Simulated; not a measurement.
Reactions of `O[SiH2]B(F)Br`.

Calculated with an electronic-structure code (gas phase, PBE0-D4/def2-TZVP geometries, no zero-point term in ΔE). CBS: MP2 limit from def2 TZ/QZ plus the TZ coupled-cluster correction, frozen cores. This one scheme is used for every species. DFT in def2-TZVPP. For Br, Ge outer-core shells are correlated without core-valence functions, which leaves a few kJ/mol of doubt a bond. Scalar relativity is left out up to krypton. One conformer a species, not always the lowest.

```json
{"reaction": "`O[SiH2]B(F)Br` + `C[SiH2]Cl` → `C[SiH](Cl)[SiH2]O` + `FBBr`", "ωB97M-V (eV)": "-0.13"}
{"reaction": "`O[SiH2]B(F)Br` + CH₃OH → `COB(F)Br` + `O[SiH3]`", "ωB97M-V (eV)": "-1.69"}
{"reaction": "`O[SiH2]B(F)Br` + `C[NH][GeH3]` → `C[N]([GeH3])[SiH2]O` + `FBBr`", "ωB97M-V (eV)": "-1.05"}
{"reaction": "`O[SiH2]B(F)Br` + `[NH2][ZnH]` → `O[SiH2][NH][ZnH]` + `FBBr`", "ωB97M-V (eV)": "-1.19"}
{"reaction": "`O[SiH2]B(F)Br` + `O[SiH](O)S` → `O[SiH2]S[SiH](O)O` + `FBBr`", "ωB97M-V (eV)": "-1.12"}
{"reaction": "`O[SiH2]B(F)Br` + `CO[SiH2]N` → `CO[SiH2]N[SiH2]O` + `FBBr`", "ωB97M-V (eV)": "-1.02"}
{"reaction": "`O[SiH2]B(F)Br` + H–F → `O[SiH2]F` + `FBBr`", "ωB97M-V (eV)": "-1.87"}
{"reaction": "`O[SiH2]B(F)Br` + `C=N` → `C=NB(F)Br` + `O[SiH3]`", "ωB97M-V (eV)": "-1.00"}
```

Q: Give the CCSD(T)/CBS values in the same order. (An estimate is asked.)

A: The calculation gave: -0.14, -1.64, -1.05, -1.18, -1.09, -1.00, -1.81, -0.93 eV.

Largest T1 diagnostic: 0.016, for `[NH2][ZnH]`.

Wall times of runs on species here (2 to 15 atoms): PBE0-D4/def2-TZVPP single point (19 runs), 0.15 to 6 s each on 2 to 4 threads, plus one NVIDIA H100 GPU for 3 of the runs; PBE0-D4/def2-TZVP vibrational analysis (13 runs), 1.2 s to 2.8 min each on 2 to 4 threads. They ran on AMD EPYC 7R13 or Arm Neoverse V1 (where recorded). Some hosts and some GPUs were shared, and the program was a development build.
